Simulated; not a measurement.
Reactions of `[O]=[V]([OH])([Cl])[Cl]`.

Isolated molecules relaxed with PBE0-D4/def2-TZVP; ΔE leaves out vibrations. CCSD(T)/CBS is the MP2 limit (def2-TZVPP, def2-QZVPP) plus CCSD(T) − MP2 in def2-TZVPP, frozen cores. This one scheme is used for every species. Functionals use def2-TZVPP. def2 core potentials past Kr. For V, W outer-core shells are correlated without core-valence functions, which leaves a few kJ/mol of doubt a bond. Scalar relativity is left out up to krypton. Each species was taken in one conformer, which may not be the lowest.

```csv
reaction,CCSD(T)/CBS(def2) (eV)
`[O]=[V]([OH])([Cl])[Cl]` + H₂O → `[O]=[V]([OH])([OH])[Cl]` + HCl,0.21
`[O]=[V]([OH])([Cl])[Cl]` + HCl → `[O]=[V]([Cl])([Cl])[Cl]` + H₂O,-0.13
`[O]=[V]([OH])([Cl])[Cl]` + CH₄ → `[CH3][V](=[O])([Cl])[Cl]` + H₂O,?
`[O]=[V]([OH])([Cl])[Cl]` + NH₃ → `[NH2][V](=[O])([Cl])[Cl]` + H₂O,0.16
`[O]=[V]([OH])([Cl])[Cl]` + `[O]=[W]([OH])(=[S])[Cl]` → `[O]=[V]([OH])([OH])[Cl]` + `[O]=[W](=[S])([Cl])[Cl]`,-0.06
`[O]=[V]([OH])([Cl])[Cl]` + NH₃ → `[NH2][V](=[O])([OH])[Cl]` + HCl,?
```

**Question.** Fill in the missing values. (Best estimate.)

**Answer.** The calculation gave: `[O]=[V]([OH])([Cl])[Cl]` + CH₄ → `[CH3][V](=[O])([Cl])[Cl]` + H₂O: +1.18 eV; `[O]=[V]([OH])([Cl])[Cl]` + NH₃ → `[NH2][V](=[O])([OH])[Cl]` + HCl: +0.59 eV.

Largest T1 diagnostic: 0.033, for `[NH2][V](=[O])([OH])[Cl]`, so its coupled-cluster energy is less sure.

Wall times of runs on species here (2 to 8 atoms): PBE0-D4/def2-TZVPP single point (12 runs), 0.2 to 12 s each; CCSD(T)/def2-TZVPP single point (12 runs), 0.25 s to 4 min each. They ran on 2 to 4 threads of various AMD EPYC, Arm Neoverse and Intel Xeon processors (where recorded). Some hosts were shared with other jobs. The program was a development build.
